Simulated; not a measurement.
Species: the holmium ion Ho+. Configuration: [Kr] 4d10 4f11 5s2 5p4 6s1 6p2 (not the ground configuration).

Calculated with a radial shooting solver on a logarithmic mesh with Libxc functionals: Dirac Kohn-Sham, PBE, spin-unpolarised, spherical densities, finite nucleus; open shells fill j = l - 1/2 first; Fermi nuclear charge, rms radius 5.2022 fm.

Energy parts (Ry):
total: -25249.8905
kinetic: 27777.6658
electron-nucleus: -62278.8274
Hartree: 9793.4786
exchange-correlation: -542.2075

Orbitals (lengths in bohr, moments of r in powers of bohr):
| orbital | occ. | eigenvalue (Ry) | <r^4> |
|---|---|---|---|
| 1s1/2 | 2 | -4074.987 | 9.258e-07 |
| 2s1/2 | 2 | -682.3908 | 0.0001441 |
| 2p1/2 | 2 | -649.6244 | 0.00008841 |
| 2p3/2 | 4 | -586.6375 | 0.0001195 |
| 3s1/2 | 2 | -153.4219 | 0.005496 |
| 3p1/2 | 2 | -139.0694 | 0.004947 |
| 3p3/2 | 4 | -125.9121 | 0.006193 |
| 3d3/2 | 4 | -101.2841 | 0.004384 |
| 3d5/2 | 6 | -98.40876 | 0.004699 |
| 4s1/2 | 2 | -31.39020 | 0.1351 |
| 4p1/2 | 2 | -25.69051 | 0.1523 |
| 4p3/2 | 4 | -22.74699 | 0.1913 |
| 4d3/2 | 4 | -13.36119 | 0.2692 |
| 4d5/2 | 6 | -12.82789 | 0.2899 |
| 4f5/2 | 6 | -1.62355 | 1.967 |
| 4f7/2 | 5 | -1.54994 | 2.139 |
| 5s1/2 | 2 | -5.03416 | 4.592 |
| 5p1/2 | 2 | -3.44934 | 7.370 |
| 5p3/2 | 2 | -3.04519 | 9.549 |
| 6s1/2 | 1 | -0.95528 | 193.2 |
| 6p1/2 | 2 | -0.63835 | 395.3 |
| 6p3/2 | 0 | -0.58906 | 484.5 |

The highest occupied level is 6p1/2 at -8.685 eV. The density falls to 0.001 e/bohr^3 at r = 5.19 bohr. The electron density at the nucleus is 8.054e+05 e/bohr^3.

Time and hardware: the run behind this needed 0.24 s of wall time on one thread (processor not recorded).
